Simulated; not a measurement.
The gradient vanishes at this geometry of SnI4.

```xyz
5

Sn     0.0000     0.0000     0.0000
I      2.7698     0.0000     0.0000
I      0.0000     2.7698     0.0000
I     -2.7698     0.0000     0.0000
I      0.0000    -2.7698     0.0000
```
Charge 0, spin multiplicity 1.

Task: A frequency calculation with B3LYP (VWN5)-D3(BJ)/def2-TZVP with def2 ECPs, restricted as run follows. What does it show?

Result: First-order saddle, 41i cm⁻¹. Harmonic wavenumbers (cm⁻¹): 41i, 78, 78, 79, 82, 111, 134, 199, 199. The lowest imaginary mode moves mainly I2, I3, I4, I5. Stepping along it and relaxing lowers the energy by 154.4 kJ/mol: the bonds are kept, in a shape that is tetrahedral (that point against this one: I–Sn 2.69 against 2.77 Å; sorted bond angles differing by up to 71°), and the point group is then Td (minimum). The finite-difference Hessian keeps the D3 coordination weights fixed.
